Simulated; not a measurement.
Ga3+, configuration [Ne] 3s2 3p5.5 3d10 4d0.5 (fractional occupations, a model configuration). Method: scalar-relativistic Kohn-Sham, LDA (Slater exchange, Perdew-Zunger correlation), spin-polarised, spherical densities, finite nucleus; open shells are filled with parallel spins first; Fermi nuclear charge, rms radius 3.9973 fm; computed with a radial shooting solver on a logarithmic mesh with Libxc functionals.

Unscreened Slater integrals over Kohn-Sham orbitals (eV). They are taken over the spin-up orbitals. Empty in this configuration: 4s.

| integral | value |
|---|---|
| F0(4d,4d) | 7.7769 |
| F2(4d,4d) | 4.0979 |
| F4(4d,4d) | 2.7356 |
| F0(4d,3d) | 10.388 |
| F2(4d,3d) | 1.6842 |
| F4(4d,3d) | 0.72768 |
| G0(4d,3d) | 0.71753 |
| G2(4d,3d) | 0.70524 |
| G4(4d,3d) | 0.50587 |
| F0(4d,3p) | 10.468 |
| F2(4d,3p) | 1.4745 |
| G1(4d,3p) | 0.65955 |
| G3(4d,3p) | 0.49590 |
| F0(4d,3s) | 10.498 |
| G2(4d,3s) | 0.57885 |
| F0(4d,4s) | 9.2452 |
| G2(4d,4s) | 3.0093 |
| F0(3d,3d) | 32.923 |
| F2(3d,3d) | 15.338 |
| F4(3d,3d) | 9.5613 |
| F0(3d,3p) | 34.474 |
| F2(3d,3p) | 16.333 |
| G1(3d,3p) | 20.073 |
| G3(3d,3p) | 12.246 |
| F0(3d,3s) | 35.027 |
| G2(3d,3s) | 15.251 |
| F0(3d,4s) | 16.172 |
| G2(3d,4s) | 1.7673 |
| F0(3p,3p) | 36.450 |
| F2(3p,3p) | 18.196 |
| F0(3p,3s) | 37.040 |
| G1(3p,3s) | 24.479 |
| F0(3p,4s) | 16.400 |
| G1(3p,4s) | 1.1522 |
| F0(3s,3s) | 37.687 |
| F0(3s,4s) | 16.456 |
| G0(3s,4s) | 0.84100 |
| F0(4s,4s) | 12.847 |

Derived for the open shells (J is the average intra-shell exchange parameter used in DFT+U). 3p: J = F2/5 = 3.639 eV. 4d: Racah B = F2/49 - 5 F4/441 = 0.05261 eV, C = 35 F4/441 = 0.2171 eV, C/B = 4.13, F4/F2 = 0.668, J = (F2 + F4)/14 = 0.4881 eV.

The calculation behind this took 0.21 s (wall time) on one thread (processor not recorded).
